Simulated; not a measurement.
`CC1=CC(C(F)(F)F)=[O+][Ti-]([OH])([F])([F])[O]1` + `[OH][Ti]([F])([Cl])[Cl]` → `[OH][Ti]([F])([F])[F]` + `CC1=CC(C(F)(F)F)=[O+][Ti-]([OH])([Cl])([Cl])[O]1`  (redistribution)

Calculated with an electronic-structure code (gas phase, PBE0-D4/def2-TZVP geometries, no zero-point term in ΔE). CCSD(T)/CBS adds triple-zeta CCSD(T) − MP2 to the extrapolated MP2 energy (def2 sets, frozen cores). Functionals use def2-TZVPP. B3LYP here is the variant with VWN-RPA as its local correlation; programs differ in this. For Ti outer-core shells are correlated without core-valence functions, which leaves a few kJ/mol of doubt a bond. Scalar relativity is left out up to krypton. One conformer a species, not always the lowest.

```json
{"level": "B3LYP-D4", "ΔE (kJ/mol)": "6.2", "difference from CCSD(T)/CBS": "-0.2"}
{"level": "r2SCANh-D4", "ΔE (kJ/mol)": "7.9", "difference from CCSD(T)/CBS": "1.5"}
{"level": "ωB97X-V", "ΔE (kJ/mol)": "9.4", "difference from CCSD(T)/CBS": "3.0"}
{"level": "PBE-QIDH", "ΔE (kJ/mol)": "6.1", "difference from CCSD(T)/CBS": "-0.3"}
{"level": "r2SCAN0", "ΔE (kJ/mol)": "10.0", "difference from CCSD(T)/CBS": "3.6"}
{"level": "CAM-B3LYP", "ΔE (kJ/mol)": "12.8", "difference from CCSD(T)/CBS": "6.4"}
{"level": "CCSD(T)/def2-TZVPP", "ΔE (kJ/mol)": "6.1", "difference from CCSD(T)/CBS": "-0.3"}
{"level": "HF/def2-QZVPP", "ΔE (kJ/mol)": "15.3", "difference from CCSD(T)/CBS": "8.9"}
{"level": "HF/CBS(def2)", "ΔE (kJ/mol)": "15.4", "difference from CCSD(T)/CBS": "9.0"}
{"level": "CCSD/CBS(def2)", "ΔE (kJ/mol)": "8.9", "difference from CCSD(T)/CBS": "2.5"}
{"level": "CCSD(T)/CBS", "ΔE (kJ/mol)": "6.4", "difference from CCSD(T)/CBS": "0"}
```

Largest T1 diagnostic among the species: 0.024, so the coupled-cluster value is less sure than usual.

Leaving LDA and LC-ωPBE aside and taking each functional with its dispersion term where it has one, the values, not all of them listed here, spread over 6.9 kJ/mol, from revPBE-D4 to ωB97X-V. The D4 term adds −5.3 kJ/mol with B3LYP and −3.4 kJ/mol with PBE0; it sums over pairs of atoms, weighted by their polarisabilities, and B3LYP, whose exchange is more repulsive, gets the larger term. In def2-TZVPP, CCSD(T) changes the Hartree–Fock value by −9.2 kJ/mol (the triples alone add −2.5 kJ/mol) and MP2 changes it by −12.8 kJ/mol.

CCSD(T)/CBS has its own doubt, a few kJ/mol and more with outer-core shells, so smaller differences from it don't rank the levels.

Wall-clock times of runs on species here (6 to 19 atoms): revPBE-D4/def2-TZVPP single point (4 runs), 1.4 to 2.5 s each on 4 to 11 threads, plus one NVIDIA H100 GPU for 2 of the runs; LC-wPBE/def2-TZVPP single point (3 runs), 1.8 to 3.7 s each on 4 to 11 threads, plus one NVIDIA H100 GPU for 2 of the runs; MP2/def2-QZVPP single point (4 runs), 6.5 to 9.5 s each on 4 to 11 threads, plus one NVIDIA H100 GPU for 2 of the runs; CCSD(T)/def2-TZVPP single point (4 runs), 45 s to 1.9 min each on 4 to 11 threads, plus one NVIDIA H100 GPU for 2 of the runs. They ran on various AMD EPYC, Arm Neoverse and Intel Xeon processors. The hosts were shared with other jobs. The program was a development build.
